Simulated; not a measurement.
Reactions of C$_{2}$H$_{8}$OSSi (`C[SiH](S)CO`).

Program: an electronic-structure code. Geometries: PBE0-D4/def2-TZVP. ΔE: electronic, gas phase. CCSD(T)/CBS is the MP2 limit (def2-TZVPP, def2-QZVPP) plus CCSD(T) − MP2 in def2-TZVPP, frozen cores. This one scheme is used for every species. Functionals use def2-TZVPP. For Ge, Se outer-core shells are correlated without core-valence functions, which leaves a few kJ/mol of doubt a bond. Scalar relativity is left out up to krypton. Each species was taken in one conformer, which may not be the lowest.

| reaction | CCSD(T)/CBS(def2) (eV) |
| --- | --- |
| `C[SiH](S)CO` + `FC[SiH](F)Cl` → `C[SiH](S)Cl` + `OC[SiH](F)CF` | 0.04 |
| `C[SiH](S)CO` + NH₃ → `C[SiH](N)S` + CH₃OH | ? |
| `C[SiH](S)CO` + `CC=C=O` → `C[SiH](C)CO` + `O=C=CS` | 0.82 |
| `C[SiH](S)CO` + `[NH2][GeH3]` → `C[SiH](N)S` + `O[CH2][GeH3]` | ? |
| `C[SiH](S)CO` + `C=CBCl` → `C/C=C\BCl` + `OC[SiH2]S` | 0.41 |
| `C[SiH](S)CO` + `C[SiH2]C(F)F` → `C[SiH](F)CO` + `C[SiH2]C(F)S` | -1.04 |
| `C[SiH](S)CO` + CH₃NH₂ → `CN[SiH](C)S` + CH₃OH | -0.69 |
| `C[SiH](S)CO` + H₂Se → `C[SiH](S)[SeH]` + CH₃OH | -0.80 |
| `C[SiH](S)CO` + `CS[S][GeH3]` → `CS[SiH](C)S` + `OC[S][GeH3]` | ? |
| `C[SiH](S)CO` → `CSC(O)[SiH3]` | 1.63 |

Q: Fill in the missing values. (Best estimate.)

A: The calculation gave: `C[SiH](S)CO` + NH₃ → `C[SiH](N)S` + CH₃OH: -0.66 eV; `C[SiH](S)CO` + `[NH2][GeH3]` → `C[SiH](N)S` + `O[CH2][GeH3]`: -0.45 eV; `C[SiH](S)CO` + `CS[S][GeH3]` → `CS[SiH](C)S` + `OC[S][GeH3]`: -0.63 eV.

Largest T1 diagnostic: 0.016, for `O=C=CS`.

Wall-clock times of runs on species here (3 to 15 atoms): PBE0-D4/def2-TZVPP single point (26 runs), 0.46 to 4.8 s each; MP2/def2-QZVPP single point (23 runs), 4.9 to 45 s each; PBE0-D4/def2-TZVP relaxation (26 runs), 2.4 to 59 s each; CCSD(T)/def2-TZVPP single point (26 runs), 1.4 s to 18 min each. They ran on 2 to 4 threads of various AMD EPYC, Arm Neoverse and Intel Xeon processors (where recorded). Some hosts were shared, and the program was a development build.
